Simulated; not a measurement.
Total energies of CH$_{4}$BBrO (`COBBr`).

```xyz
8

C    -0.9717    0.2941   -0.5326
O     0.0926    0.5589    0.3654
B     1.0645   -0.3237    0.5828
Br    2.4545    0.1446    1.8204
H    -0.9642    1.0552   -1.3140
H    -0.8754   -0.6964   -0.9839
H    -1.9123    0.3570    0.0162
H     1.1121   -1.3898    0.0458
```

Total charge 0; spin multiplicity 1. Correlated methods include outer-core shells of Br, which these sets cover unevenly. Scalar relativity is left out up to krypton. The geometry is a stationary point of PBE0-D4/def2-TZVP. It is one conformer, not always the lowest. Basis def2-TZVPP.

RPA on PBE orbitals: Hartree–Fock energy of these orbitals -2712.24491 Eh, correlation -1.24237 Eh (frozen core).

| functional | kind | energy without D4 (Eh) | D4 term (kJ/mol) |
| --- | --- | --- | --- |
| LDA (SPW92) | LDA | -2710.10400 | – |
| PBE | GGA | -2714.30044 | -12.6 |
| revPBE | GGA | -2714.59991 | -41.2 |
| BLYP | GGA | -2714.84519 | -28.3 |
| r2SCAN | meta-GGA | -2714.77295 | -3.1 |
| B97M-V | meta-GGA with VV10 | -2714.39364 | – |
| PBE0 | global hybrid, 25 % exact exchange | -2714.40360 | -10.6 |
| B3LYP | global hybrid, 20 % | -2714.90638 | -20.4 |
| r2SCANh | meta-GGA hybrid, 10 % | -2714.76600 | -3.3 |
| r2SCAN0 | meta-GGA hybrid, 25 % | -2714.75663 | -3.6 |
| HSE06 (plane-wave form) | screened hybrid | -2714.40041 | -9.9 |
| BHLYP | global hybrid, 50 % | -2714.78751 | -15.2 |
| CAM-B3LYP | range-separated hybrid | -2714.93162 | -10.8 |
| LC-ωPBE | long-range corrected hybrid | -2714.42251 | – |
| ωB97X-V | range-separated hybrid GGA with VV10 | -2714.58984 | – |
| ωB97M-V | range-separated hybrid meta-GGA with VV10 | -2714.66522 | – |
| B2PLYP | double hybrid | -2714.37401 | – |
| PBE-QIDH | double hybrid | -2714.07633 | – |

B3LYP takes the VWN-RPA correlation (the form of Gaussian; ORCA's B3LYP/G). HSE06 is the plane-wave form, built on full-range PBE exchange. The double hybrids freeze the cores in their second-order part.

LC-ωPBE has ω = 0.4 bohr⁻¹.

Wall-clock times of runs on this molecule (8 atoms): PBE0-D4/def2-TZVPP single point, 1.4 s; wB97X-V/def2-TZVPP single point, 3.1 s; B97M-V/def2-TZVPP single point, 3.9 s; wB97M-V/def2-TZVPP single point, 4.8 s; PBE0-D4/def2-TZVP relaxation, 11 s; PBE0-D4/def2-TZVP vibrational analysis, 51 s. They ran on 2 threads (processor not recorded). The program was a development build.
